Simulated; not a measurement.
Results of a calculation; reference values are marked as such.
Species: a nucleus of charge 94.8 with 92 electrons. Configuration: [Rn] 5f6.

Level of theory: Dirac Kohn-Sham, LDA (Slater exchange, Perdew-Wang correlation), spin-unpolarised, spherical densities, finite nucleus; open shells are shared between the two j in proportion to 2j + 1; Fermi nuclear charge, rms radius 5.8948 fm (a radial shooting solver on a logarithmic mesh with Libxc functionals).

Energy parts (Ry):
| part | energy |
|---|---|
| total | -60626.5134 |
| kinetic | 75345.1544 |
| electron-nucleus | -157361.6782 |
| Hartree | 22370.6220 |
| exchange-correlation | -980.6116 |

Orbitals (lengths in bohr, moments of r in powers of bohr):
orbital     occ.  eigenvalue (Ry)      <r>      <r^2>
1s1/2          2        -9140.710  0.01307  0.0002409
2s1/2          2        -1728.472  0.05401   0.003529
2p1/2          2        -1671.098  0.04350   0.002410
2p3/2          4        -1344.623  0.05412   0.003571
3s1/2          2        -441.8252   0.1408    0.02285
3p1/2          2        -415.1312   0.1319    0.02043
3p3/2          4        -339.3279   0.1510    0.02651
3d3/2          4        -296.5104   0.1299    0.01981
3d5/2          6        -281.3758   0.1355    0.02142
4s1/2          2        -115.7533   0.3051     0.1053
4p1/2          2        -103.5155   0.3027     0.1044
4p3/2          4        -83.43333   0.3401     0.1314
4d3/2          4        -63.81240   0.3354     0.1296
4d5/2          6        -60.15327   0.3464     0.1381
4f5/2          6        -34.30243   0.3327     0.1293
4f7/2          8        -33.32392   0.3380     0.1333
5s1/2          2        -27.40076   0.6292     0.4428
5p1/2          2        -22.50857   0.6516     0.4770
5p3/2          4        -17.54533   0.7315     0.6009
5d3/2          4        -10.33653   0.8115     0.7481
5d5/2          6         -9.59646   0.8395     0.8007
5f5/2    2.57143         -2.00085    1.253      1.907
5f7/2    3.42857         -1.91024    1.288      2.018
6s1/2          2         -5.46315    1.381      2.130
6p1/2          2         -4.01677    1.533      2.638
6p3/2          4         -3.19597    1.764      3.490

The highest occupied level is 5f7/2 at -25.990 eV. Summed over all electrons, <r^2> = 51.92 bohr^2, which gives a Langevin (diamagnetic) susceptibility term of -41.1 x 10^-6 cm^3/mol. The electron density at the nucleus is 7.722e+06 e/bohr^3. The density falls to 0.001 e/bohr^3 at r = 3.54 bohr.

Time and hardware: the run behind this took 0.25 s of wall time on one thread (processor not recorded).
